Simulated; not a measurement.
The numbers below are computed, except where a source is named.
Species: Rn28+. Configuration: [Xe] 4f1 5d1 6s2 (not the ground configuration).

Code: a radial shooting solver on a logarithmic mesh with Libxc functionals. Model: scalar-relativistic Kohn-Sham, PBE, spin-polarised, spherical densities, finite nucleus; open shells are filled with parallel spins first (spin-orbit coupling, left out, can overturn this in heavy ions); Fermi nuclear charge, rms radius 5.6915 fm.

Energy parts (hartree):
part                       energy
total                 -23061.6099
kinetic                26514.3791
electron-nucleus      -55630.7918
Hartree                 6425.5585
exchange-correlation    -370.7556

Orbitals (lengths in bohr, moments of r in powers of bohr):
| orbital | occ. | eigenvalue (hartree) | <r^4> | <r^2> |
|---|---|---|---|---|
| 1s up | 1 | -3661.980 | 2.785e-07 | 0.0003154 |
| 1s down | 1 | -3661.979 | 2.785e-07 | 0.0003154 |
| 2s up | 1 | -700.8008 | 0.00003946 | 0.004759 |
| 2s down | 1 | -700.7843 | 0.00003945 | 0.004758 |
| 2p up | 3 | -600.6796 | 0.00003388 | 0.004126 |
| 2p down | 3 | -600.6657 | 0.00003387 | 0.004125 |
| 3s up | 1 | -203.4760 | 0.001377 | 0.03029 |
| 3s down | 1 | -203.4117 | 0.001376 | 0.03028 |
| 3p up | 3 | -175.1043 | 0.001561 | 0.03167 |
| 3p down | 3 | -175.0373 | 0.001559 | 0.03165 |
| 3d up | 5 | -148.0290 | 0.001190 | 0.02623 |
| 3d down | 5 | -147.9725 | 0.001188 | 0.02621 |
| 4s up | 1 | -76.01671 | 0.02389 | 0.1303 |
| 4s down | 1 | -75.92536 | 0.02391 | 0.1304 |
| 4p up | 3 | -66.09253 | 0.03008 | 0.1452 |
| 4p down | 3 | -66.00709 | 0.03011 | 0.1452 |
| 4d up | 5 | -55.59912 | 0.03362 | 0.1503 |
| 4d down | 5 | -55.51139 | 0.03366 | 0.1504 |
| 4f up | 1 | -45.05465 | 0.02876 | 0.1332 |
| 4f down | 0 | -44.95268 | 0.02882 | 0.1333 |
| 5s up | 1 | -36.04916 | 0.2685 | 0.4462 |
| 5s down | 1 | -35.96060 | 0.2688 | 0.4464 |
| 5p up | 3 | -32.15376 | 0.3491 | 0.5074 |
| 5p down | 3 | -32.06554 | 0.3500 | 0.5079 |
| 5d up | 1 | -27.77126 | 0.4474 | 0.5696 |
| 5d down | 0 | -27.68506 | 0.4494 | 0.5707 |
| 5f up | 0 | -23.35094 | 0.5438 | 0.6177 |
| 5f down | 0 | -23.26859 | 0.5475 | 0.6195 |
| 6s up | 1 | -20.86734 | 1.941 | 1.215 |
| 6s down | 1 | -20.82840 | 1.952 | 1.218 |
| 6p up | 0 | -19.04678 | 2.496 | 1.376 |
| 6p down | 0 | -19.01317 | 2.509 | 1.379 |
| 7s up | 0 | -13.68424 | 9.601 | 2.720 |
| 7s down | 0 | -13.66675 | 9.648 | 2.726 |

The highest occupied level is 6s down at -566.77 eV. The configuration is held as typed, so some empty levels lie below it. Spin moment in Bohr magnetons: 2. The density falls to 0.001 e/bohr^3 at r = 1.94 bohr.

Run time: the calculation behind this took 0.34 s (wall time) on one thread (processor not recorded).
